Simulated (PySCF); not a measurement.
C2H10GeP2 (SMILES [CH3][Ge]([CH3])([PH2])[PH2]), singlet, at a GFN2-xTB geometry, atoms displaced at random by about 0.08 Å a coordinate.

Here is a job for PySCF.
```python
from pyscf import gto, scf, dft

mol = gto.M(
    atom='''
C     0.018129   -0.908878    2.023968
Ge   -0.066876    0.139014    0.266721
C    -0.372440    1.976995    0.635356
P     1.953305   -0.230851   -0.860058
P    -1.709849   -0.681235   -1.028263
H     1.055659   -0.515628    2.671743
H     0.186856   -1.917468    1.693363
H    -0.749859   -0.791020    2.531205
H    -0.283840    2.451558   -0.229038
H     0.523135    2.358897    1.430755
H    -1.287568    2.216065    1.146906
H     2.530721    1.009075   -0.293748
H     1.493022    0.498814   -1.791411
H    -2.618428   -1.165079    0.003572
H    -1.170361   -1.884127   -1.083774
''',
    basis='sto-3g',
    charge=0,
    spin=0,
    verbose=3,
)

mf = dft.RKS(mol)
mf.xc = 'tpss'
mf.kernel()
g = mf.nuc_grad_method()
grad = g.kernel()
```

What is the computed Mulliken (on the basis functions themselves) charges in atom order (TPSS/STO-3G, gradient (PySCF))?

C1 -0.34, Ge2 0.29, C3 -0.35, P4 0.21, P5 0.18, H6 0.03, H7 0.06, H8 0.09, H9 0.08, H10 0.04, H11 0.07, H12 -0.09, H13 -0.10, H14 -0.09, H15 -0.09

Predict the HOMO-LUMO gap from TPSS/STO-3G, gradient.

5.72 eV

What HOMO energy does TPSS/STO-3G, gradient give?

-1.71 eV

Estimate the dipole moment that TPSS/STO-3G, gradient returns for this input.

0.20 D

Predict the total energy from TPSS/STO-3G, gradient.

-2809.309527 Ha

Roughly what does it cost on one core?

very roughly 18 core-seconds.
